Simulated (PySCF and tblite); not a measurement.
The numbers below are computed, except where a source is named.
C8H9ClO2, numbered as in [CH3:1][O:2][c:3]1[cH:4][c:5]([Cl:6])[cH:7][c:8]([O:9][CH3:10])[cH:11]1. Geometries GFN2-xTB; weights from PBE0-D3(BJ)/6-31G* energies and GFN2-xTB thermal corrections, with symmetry numbers and mirror pairs. Conformers within 2.5 kcal/mol (GFN2-xTB free energy) were kept, 4 at most. GIAO shieldings: PBE0/6-31G*. Shifts are against TMS (¹H), TMS (¹³C) at the same level. Programs: PySCF with density fitting and tblite.

Torsions listed: C1–O2–C3–C4, C7–C8–O9–C10.

| conformer | shape | point group | mirror pair | ΔE(DFT) | Δ(G−E) at 350 K | δ C11 (ppm) |
| --- | --- | --- | --- | --- | --- | --- |
| 1 | 180°, 0° | Cs | no | 0.00 | 0.00 | 93.8 |
| 2 | 0°, 0° | C2v | no | 0.35 | -0.03 | 100.6 |
| 3 | 180°, 180° | C2v | no | 0.76 | -0.01 | 86.8 |

Energies in kcal/mol; the thermal term leaves out symmetry numbers and mirror images.

Q: Work out the weights at 350 K and the ¹³C shift of C11 under fast exchange.

A: RT = 0.696 kcal/mol. Each conformer gets RT ln(σ/g), with σ the rotational symmetry number and g = 2 for a mirror pair: 1: σ = 1, g = 1, G = 0.00 + 0.00 + 0.00 = 0.00, 0.00 above the lowest, exp(−ΔG/RT) = 1.000; 2: σ = 2, g = 1, G = 0.35 − 0.03 + 0.48 = 0.80, 0.80 above the lowest, exp(−ΔG/RT) = 0.317; 3: σ = 2, g = 1, G = 0.76 − 0.01 + 0.48 = 1.23, 1.23 above the lowest, exp(−ΔG/RT) = 0.170. The sum is 1.487, so the weights are 67.2, 21.3, 11.4 %. The averaged shift is 94.4 ppm. At 298.15 K it is 94.5 ppm. At 298.15 K the leading conformer alone gives 93.8 ppm and bare DFT energies give 94.8 ppm.


Conformer gaps in 6-31G* on xTB geometries can be 2 kcal/mol off for S=O, P=O and other polar bonds.

The calculation behind this (20 atoms in its input) took 1.9 min on one thread of Arm Neoverse V2. The host was shared with other jobs.
